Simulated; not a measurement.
All-electron atom: Db VI in [Rn] 5f14. All-electron calculation, Dirac Kohn-Sham, BLYP, spin-unpolarised, spherical densities, finite nucleus; Fermi nuclear charge, rms radius 5.96 fm (estimated from 0.836 A^(1/3) + 0.57 fm). Program: a radial shooting solver on a logarithmic mesh with Libxc functionals.

Unscreened Slater integrals over Kohn-Sham orbitals (hartree). Large and small components are both included.

integral           value
F0(5f7/2,5f7/2)   1.0048
F2(5f7/2,5f7/2)  0.50455
F4(5f7/2,5f7/2)  0.33234
F6(5f7/2,5f7/2)  0.24524
F0(5f7/2,5f5/2)   1.0179
F2(5f7/2,5f5/2)  0.51109
F4(5f7/2,5f5/2)  0.33677
G2(5f7/2,5f5/2)  0.50995
G4(5f7/2,5f5/2)  0.33616
G6(5f7/2,5f5/2)  0.24815
F0(5f7/2,6p3/2)  0.72977
F2(5f7/2,6p3/2)  0.29918
G2(5f7/2,6p3/2)  0.16187
G4(5f7/2,6p3/2)  0.12498
F0(5f7/2,6p1/2)  0.83220
G4(5f7/2,6p1/2)  0.19350
F0(5f5/2,5f5/2)   1.0315
F2(5f5/2,5f5/2)  0.51836
F4(5f5/2,5f5/2)  0.34184
F0(5f5/2,6p3/2)  0.73397
F2(5f5/2,6p3/2)  0.29473
G2(5f5/2,6p3/2)  0.15251
G4(5f5/2,6p3/2)  0.11887
F0(5f5/2,6p1/2)  0.83867
G2(5f5/2,6p1/2)  0.25156
F0(6p3/2,6p3/2)  0.62725
F2(6p3/2,6p3/2)  0.34572
F0(6p3/2,6p1/2)  0.67648
G2(6p3/2,6p1/2)  0.33148
F0(6p1/2,6p1/2)  0.74720

Timing: the calculation behind this took 0.19 s of wall time on one thread (processor not recorded).
